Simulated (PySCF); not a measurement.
In(py)Me3: computed shieldings and shifts

In(py)Me3, C8H14InN, point group C1.

Geometry:
```csv
atom,x (Å),y (Å),z (Å)
In1,0.007,0.027,-1.698
N2,0.001,-0.031,0.718
C3,0.993,0.534,1.408
C4,1.014,0.555,2.799
C5,-0.040,-0.037,3.490
C6,-1.073,-0.628,2.766
C7,-1.010,-0.601,1.376
H8,1.800,0.978,0.818
H9,1.845,1.027,3.326
H10,-0.056,-0.040,4.583
H11,-1.917,-1.106,3.265
H12,-1.791,-1.057,0.761
C13,2.185,0.077,-1.902
H14,2.475,-0.123,-2.946
H15,2.661,-0.695,-1.276
H16,2.605,1.058,-1.629
C17,-1.111,1.888,-1.934
H18,-2.098,1.821,-1.450
H19,-1.276,2.112,-3.000
H20,-0.567,2.739,-1.493
C21,-1.058,-1.866,-1.962
H22,-2.129,-1.772,-1.719
H23,-0.625,-2.660,-1.332
H24,-0.990,-2.202,-3.009
```

GIAO calculations in PySCF 2.14.0 with density-fitted response routines on the PBE0-D3(BJ)/def2-SVP structure: isolated species, scalar relativity only through the core potential, equivalent atoms averaged; basis pcSseg-1 (def2-TZVP on In).

(1) Give the isotropic shieldings (ppm) with KT2, PBE0.

(2) And the chemical shifts, against references computed in the same way?

(3) Which part of the shielding of N2 depends on the functional?

Results:

(1) 
```json
{"atoms": "N2", "environment": "nitrogen bonded to 2 C, In", "KT2": "-39.3", "PBE0": "-57.5"}
{"atoms": "C3/C7", "environment": "carbon bonded to C, N, H", "KT2": "40.0", "PBE0": "29.5"}
{"atoms": "C5", "environment": "carbon bonded to 2 C, H", "KT2": "51.6", "PBE0": "40.2"}
{"atoms": "C4/C6", "environment": "carbon bonded to 2 C, H", "KT2": "63.0", "PBE0": "54.5"}
{"atoms": "C13/C17/C21", "environment": "carbon bonded to In, 3 H", "KT2": "192.0", "PBE0": "195.3"}
{"atoms": "H8/H12", "environment": "hydrogen on a carbon bonded to C, N", "KT2": "22.77", "PBE0": "22.58"}
{"atoms": "H10", "environment": "hydrogen on a carbon bonded to 2 C", "KT2": "23.67", "PBE0": "23.38"}
{"atoms": "H9/H11", "environment": "hydrogen on a carbon bonded to 2 C", "KT2": "24.06", "PBE0": "23.81"}
{"atoms": "H14/H15/H16/H18/H19/H20/H22/H23/H24", "environment": "hydrogen on a carbon bonded to In", "KT2": "31.40", "PBE0": "31.57"}
{"atoms": "HOMO–LUMO gap (eV)", "environment": "–", "KT2": "2.62", "PBE0": "4.53"}
```

(2) 
```
                              atoms  nucleus, reference    KT2   PBE0
                                 N2       $^{15}$N, NH3  303.6  323.1
                              C3/C7       $^{13}$C, TMS  143.3  154.9
                                 C5       $^{13}$C, TMS  131.7  144.2
                              C4/C6       $^{13}$C, TMS  120.2  129.9
                        C13/C17/C21       $^{13}$C, TMS   -8.8  -10.9
                             H8/H12        $^{1}$H, TMS   8.40   8.68
                                H10        $^{1}$H, TMS   7.51   7.89
                             H9/H11        $^{1}$H, TMS   7.11   7.46
H14/H15/H16/H18/H19/H20/H22/H23/H24        $^{1}$H, TMS  -0.22  -0.30
```

(3) Diamagnetic: KT2 337, PBE0 337 ppm; paramagnetic: KT2 -377, PBE0 -395 ppm. The diamagnetic part, set mainly by inner electrons, hardly moves; the paramagnetic part goes with low-lying magnetically allowed excitations and carries the spread.

In is described by an effective core potential, so it has no shielding of its own here; spin–orbit effects on the atoms bonded to it, which can be large, are absent, and the values of these neighbours are rough. Experimental scales use liquid or dissolved standards, which lie at an offset from isolated NH3 (liquid NH3: subtract about 20 ppm). Unscaled 15N shifts of sp2 nitrogen come out 20 to 40 ppm too high even then.

Wall times with 24 atoms in the input: KT2/pcSseg-1 In:def2-TZVP NMR shielding, 1.7 min; PBE0/pcSseg-1 In:def2-TZVP NMR shielding, 1.8 min. They ran on one thread of Intel Xeon Platinum 8581C. The times give a sense of scale, and aren't a controlled comparison. The hosts were shared, so the times are rough.
